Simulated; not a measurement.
Cf56+, 42 electrons, occupied as [Kr] 4d6.

Calculated with a radial shooting solver on a logarithmic mesh with Libxc functionals: Dirac Kohn-Sham, PBE, spin-unpolarised, spherical densities, finite nucleus; open shells fill j = l - 1/2 first; Fermi nuclear charge, rms radius 5.84 fm (estimated from 0.836 A^(1/3) + 0.57 fm).

Energy parts (eV):
total: -835293.11
kinetic: 1076985.43
electron-nucleus: -2062929.51
Hartree: 161886.70
exchange-correlation: -11235.73

Orbitals (lengths in bohr, moments of r in powers of bohr):
orbital  occ.  eigenvalue (eV)      <r^2>  small-component weight
1s1/2       2        -138142.0  0.0002182                1.48e-01
2s1/2       2        -28889.02   0.003175                3.53e-02
2p1/2       2        -28058.20   0.002150                3.56e-02
2p3/2       4        -22789.40   0.003305                2.92e-02
3s1/2       2        -9609.268    0.02022                1.25e-02
3p1/2       2        -9231.698    0.01798                1.24e-02
3p3/2       4        -7968.371    0.02366                1.06e-02
3d3/2       4        -7384.999    0.01754                1.05e-02
3d5/2       6        -7136.840    0.01901                1.00e-02
4s1/2       2        -4391.641    0.08171                5.42e-03
4p1/2       2        -4220.348    0.07931                5.34e-03
4p3/2       4        -3807.740    0.09706                4.74e-03
4d3/2       4        -3546.935    0.08968                4.55e-03
4d5/2       2        -3465.618    0.09441                4.41e-03

The highest occupied level is 4d5/2 at -3465.6 eV. For comparison, the ionisation energy in NIST's Atomic Spectra Database is 3503 eV (theoretical). In exact Kohn-Sham theory the highest level is minus the ionisation energy, but local and semilocal functionals leave it too shallow, through self-interaction and a potential that decays too fast; potentials with the right tail come closer. The electron density at the nucleus is 1.027e+07 e/bohr^3. The density falls to 0.001 e/bohr^3 at r = 0.80 bohr.

Beside tabulated values, note that spin-unpolarised runs miss the spin-polarisation part of the exchange energy of open shells.

The calculation behind this needed 0.08 s (wall time) on one thread (processor not recorded).
